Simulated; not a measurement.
Values are calculated unless marked as measured or tabulated.
All-electron atom: No in [Rn] 5f13 7s2 7p1 (not the ground configuration). Code: a radial shooting solver on a logarithmic mesh with Libxc functionals. Model: scalar-relativistic Kohn-Sham, PBE, spin-polarised, spherical densities, finite nucleus; open shells are filled with parallel spins first (spin-orbit coupling, left out, can overturn this in heavy ions); Fermi nuclear charge, rms radius 5.9 fm (estimated from 0.836 A^(1/3) + 0.57 fm).

Unscreened Slater integrals over Kohn-Sham orbitals (hartree). They are taken over the spin-up orbitals.

integral,value
"F0(7p,7p)",0.17568
"F2(7p,7p)",0.094553
"F0(7p,7s)",0.20466
"G1(7p,7s)",0.10346
"F0(7p,5f)",0.22962
"F2(7p,5f)",0.026654
"G2(7p,5f)",0.0062931
"G4(7p,5f)",0.0055321
"F0(7p,6p)",0.22518
"F2(7p,6p)",0.042217
"G0(7p,6p)",0.0066937
"G2(7p,6p)",0.0090410
"F0(7s,7s)",0.26535
"F0(7s,5f)",0.33947
"G3(7s,5f)",0.015556
"F0(7s,6p)",0.32795
"G1(7s,6p)",0.033090
"F0(5f,5f)",0.90128
"F2(5f,5f)",0.44578
"F4(5f,5f)",0.29115
"F6(5f,5f)",0.21391
"F0(5f,6p)",0.68119
"F2(5f,6p)",0.28842
"G2(5f,6p)",0.17734
"G4(5f,6p)",0.13200
"F0(6p,6p)",0.59225
"F2(6p,6p)",0.32290

Derived for the open shells (J is the average intra-shell exchange parameter used in DFT+U). 5f: F4/F2 = 0.653, F6/F2 = 0.480, J = (286 F2 + 195 F4 + 250 F6)/6435 = 0.03695 hartree. 7p: J = F2/5 = 0.01891 hartree.

Timing: the run behind this took 0.47 s (wall time) on one thread (processor not recorded).
